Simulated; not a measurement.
Consider the formal exchange of groups at the Al–B bond: `B[O][AlH][BH2]` + `OC(Cl)I` → `B[O][AlH][OH]` + `BC(Cl)I`.

Gas-phase electronic energies from the program, PBE0-D4/def2-TZVP geometries. CCSD(T)/CBS is the MP2 limit (def2-TZVPP, def2-QZVPP) plus CCSD(T) − MP2 in def2-TZVPP, frozen cores. DFT in def2-TZVPP. HSE06 is defined as in plane-wave codes. def2 core potentials past Kr. For I outer-core shells are correlated without core-valence functions, which leaves a few kJ/mol of doubt a bond. One conformer a species, not always the lowest. Close contacts that the SMILES don't draw, and that count in the energies: I···B 2.47 Å in `BC(Cl)I`.

| level | ΔE (kcal/mol) |
| --- | --- |
| HSE06-D4 | -64.1 |
| B2PLYP | -66.7 |
| HSE06 | -63.7 |
| LC-ωPBE | -63.7 |

**Question.** What does CCSD(T)/CBS give? (An estimate is asked.)

**Answer.** Computed: -67.4 kcal/mol. The listed levels differ from it by 3.3, 0.7, 3.7, 3.7 kcal/mol.

Largest T1 diagnostic among the species: 0.014.

The D4 term adds −0.7 kcal/mol with B3LYP and −0.4 kcal/mol with PBE0; it sums over pairs of atoms, weighted by their polarisabilities, and B3LYP, whose exchange is more repulsive, gets the larger term. In def2-TZVPP, CCSD(T) changes the Hartree–Fock value by −6.1 kcal/mol (the triples alone add −1.0 kcal/mol) and MP2 changes it by −10.9 kcal/mol. Leaving LDA and LC-ωPBE aside and taking each functional with its dispersion term where it has one, the values, not all of them listed here, spread over 4.5 kcal/mol, from PBE-QIDH to ωB97X-V. LDA lies −2.8 kcal/mol from PBE without D4.

B3LYP here is the variant with VWN-RPA as its local correlation; programs differ in this.

CCSD(T)/CBS has its own doubt, a few kJ/mol and more with outer-core shells, so smaller differences from it don't rank the levels.

Wall times of runs on species here (6 to 9 atoms): LC-wPBE/def2-TZVPP single point (4 runs), 2.1 to 3.5 s each; PBE0-D4/def2-TZVPP single point (4 runs), 2.1 to 4.1 s each; wB97X-V/def2-TZVPP single point (4 runs), 7 to 11 s each; PBE0-D4/def2-TZVP relaxation (4 runs), 16 to 38 s each; CCSD(T)/def2-TZVPP single point (4 runs), 41 s to 2.4 min each; PBE0-D4/def2-TZVP vibrational analysis (4 runs), 81 s to 2.5 min each. They ran on 2 threads of various Arm Neoverse and Intel Xeon processors. The hosts were shared with other jobs. The program was a development build.
